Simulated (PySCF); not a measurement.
Compound: C₆H₅NP₂S.
SMILES: `CSc1cpc(C#N)pc1`

The calculation used PySCF, TDDFT CAM-B3LYP/def2-SVPD, vertical, gas phase, core orbitals frozen in the response. Isolated species at its PBE0-D3(BJ)/def2-SVP geometry (one conformer only). Torsions of this conformer, `[CH3:1][S:2][c:3]1[cH:4][p:5][c:6]([C:7]#[N:8])[p:9][cH:10]1`: C1–S2–C3–C4 -179°.

| state | E (eV) | λ (nm) | f | symmetry | main configurations (H = HOMO, L = LUMO) |
| --- | --- | --- | --- | --- | --- |
| S1 | 3.75 | 330.8 | 0.0012 | – | H→L+1 (71%), H-1→L (23%) |
| S2 | 4.04 | 306.9 | 0.271 | A′ | H→L (88%) |
| S3 | 4.16 | 297.9 | 0.0019 | – | H-2→L (97%) |
| S4 | 4.33 | 286.3 | 0.018 | A″ | H-2→L+1 (96%) |
| S5 | 4.77 | 260.2 | 0.157 | A′ | H-1→L (64%), H→L+1 (25%) |
| S6 | 5.02 | 247.0 | 0.314 | A′ | H-1→L+1 (85%) |
| S7 | 5.40 | 229.6 | 0.0048 | A″ | H-4→L (92%) |
| S8 | 5.44 | 228.1 | 0.040 | A′ | H-3→L (87%) |
| S9 | 5.54 | 224.0 | 0.0009 | – | H-4→L+1 (83%) |
| S10 | 5.61 | 220.9 | 0.110 | A′ | H-3→L+1 (90%) |

Triplets, Tamm–Dancoff:

```tsv
state	E (eV)	λ (nm)	main configurations (H = HOMO, L = LUMO)
T1	2.70	459.0	H→L (64%), H-1→L+1 (20%), H-3→L (10%)
T2	3.21	385.6	H-1→L+1 (50%), H→L+1 (27%), H→L (17%)
T3	3.32	373.1	H→L+1 (63%), H-1→L+1 (24%)
T4	3.50	353.9	H-2→L (78%)
```

The lowest singlet comes at 331 nm (362 kJ/mol) in the ultraviolet; it is very weak; its leading configuration is HOMO→LUMO+1 (71%). The strongest level in the table is S6 at 5.02 eV (247 nm, f = 0.314). Löwdin shares by element: HOMO sulfur 38%, carbon 29% or more (atoms not listed hold the other 32%); LUMO phosphorus 34%, carbon 30% or more (atoms not listed hold the other 35%). Of the 10 states listed, 6 reach f = 0.01 and none stays under 0.0005. The listed states span 1.86 eV, and the widest gap between neighbours is 0.44 eV (S4 to S5). Weighted by f, the mean energy of these states is 4.76 eV. The vertical ionisation energy (ΔSCF) is 8.73 eV, 3.12 eV above S10. Symmetry labels in Cs follow from the direction of the transition dipole and are given only for states with f of 0.002 or more. Singlets were solved by full linear response, triplets in the Tamm–Dancoff approximation.

The run took 14 min wall on one thread, Arm Neoverse N1 (aarch64), shared host with 64 logical CPUs at a one-minute load of 58, and the process peaked at 1.3 GiB of memory.
